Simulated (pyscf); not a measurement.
`[CH2][CH]([SiH3])[Cl]` [doublet] → `[SiH3][CH][CH2][Cl]` [doublet], a group migration (doublet surface; C–Cl broken, C–Cl formed). Structures and frequencies: ωB97X-D3(BJ)/def2-SVP in PySCF. Energies in eV from the reactant's lowest minimum found.

Small-basis levels: PySCF, no dispersion term, spherical d functions. AM1 to PM7: differences of heats of formation from MOPAC, which are fitted to 298 K values and so differ in kind from electronic energies by zero-point and thermal terms. GFN2-xTB: tblite. Open shells are spin-unrestricted. 

```tsv
level	barrier	reaction energy
HF/STO-3G	1.07	-0.16
HF/6-31G*	0.44	-0.21
MP2/6-31G*	0.51	-0.13
SVWN5/6-31G*	0.29	-0.14
PBE/6-31G*	0.19	-0.14
B3LYP/LANL2DZ	-0.20	-0.12
B3LYP/6-31G*	0.12	-0.15
B3LYP/6-311+G**	0.12	-0.11
B3LYP/def2-SVP	0.18	-0.16
GFN2-xTB	0.34	-0.14
AM1	0.98	-0.23
PM7	0.91	-0.05
ωB97M-D3(BJ)/def2-TZVP	0.33	-0.14
```

Against the last row the barrier runs from -0.52 (B3LYP/LANL2DZ) to +0.74 eV (HF/STO-3G). At B3LYP/LANL2DZ this geometry lies under both sides, so the entry may be no barrier of that level: it is a single point on another level's saddle. ωB97M-D3(BJ)/def2-TZVP has limits of its own. •H₂C–CH(SiH₃)–Cl lies 2.71 eV over its isomer H₃C–Si•(CH₃)–Cl (electronic energy, ωB97M-D3(BJ)/def2-TZVP). H₃Si–CH•–CH₂–Cl lies 2.56 eV over its isomer H₃C–Si•(CH₃)–Cl (electronic energy, ωB97M-D3(BJ)/def2-TZVP). This is the saddle that the search found; another between the same sides may lie lower.
